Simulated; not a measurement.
Values are calculated unless marked as measured or tabulated.
Species: the actinium ion Ac3+. Configuration: [Rn].

Level of theory: Dirac Kohn-Sham, PBE, spin-unpolarised, spherical densities, finite nucleus; Fermi nuclear charge, rms radius 5.6697 fm (a radial shooting solver on a logarithmic mesh with Libxc functionals).

Energy parts (eV):
total: -701297.14
kinetic: 843568.66
electron-nucleus: -1794305.78
Hartree: 261678.99
exchange-correlation: -12239.01

Orbitals (lengths in bohr, moments of r in powers of bohr):
orbital	occ.	eigenvalue (eV)	<r^4>	<r>	small-component weight
1s1/2	2	-106779.0	2.337e-07	0.01434	1.18e-01
2s1/2	2	-19710.99	0.00003224	0.05946	2.76e-02
2p1/2	2	-19002.16	0.00001859	0.04833	2.77e-02
2p3/2	4	-15752.69	0.00003335	0.05815	2.38e-02
3s1/2	2	-4930.841	0.001150	0.1547	9.42e-03
3p1/2	2	-4605.459	0.0009800	0.1455	9.38e-03
3p3/2	4	-3863.511	0.001502	0.1632	8.22e-03
3d3/2	4	-3336.169	0.0009602	0.1410	8.11e-03
3d5/2	6	-3183.071	0.001087	0.1463	7.81e-03
4s1/2	2	-1241.300	0.02383	0.3376	3.37e-03
4p1/2	2	-1095.578	0.02448	0.3365	3.27e-03
4p3/2	4	-905.5281	0.03629	0.3724	2.82e-03
4d3/2	4	-670.0633	0.03908	0.3710	2.61e-03
4d5/2	6	-634.8216	0.04368	0.3819	2.50e-03
4f5/2	6	-326.2989	0.05056	0.3761	2.16e-03
4f7/2	8	-317.4227	0.05344	0.3816	2.11e-03
5s1/2	2	-283.1386	0.4603	0.7151	1.04e-03
5p1/2	2	-228.2031	0.5666	0.7479	9.45e-04
5p3/2	4	-185.5707	0.8510	0.8278	7.97e-04
5d3/2	4	-105.2130	1.572	0.9442	6.11e-04
5d5/2	6	-99.0327	1.780	0.9737	5.79e-04
5f5/2	0	-21.0772	24.06	1.683	2.13e-04
5f7/2	0	-20.5584	26.32	1.721	2.04e-04
6s1/2	2	-61.8153	11.37	1.592	2.45e-04
6p1/2	2	-46.3687	18.18	1.778	1.96e-04
6p3/2	4	-39.3330	28.10	1.984	1.59e-04
7s1/2	0	-20.3413	248.9	3.484	5.97e-05

The highest occupied level is 6p3/2 at -39.333 eV. The electron density at the nucleus is 4.846e+06 e/bohr^3. Summed over all electrons, <r^2> = 52.00 bohr^2, which gives a Langevin (diamagnetic) susceptibility term of -41.2 x 10^-6 cm^3/mol.

Run time: the calculation behind this took 0.24 s of wall time on one thread (processor not recorded).
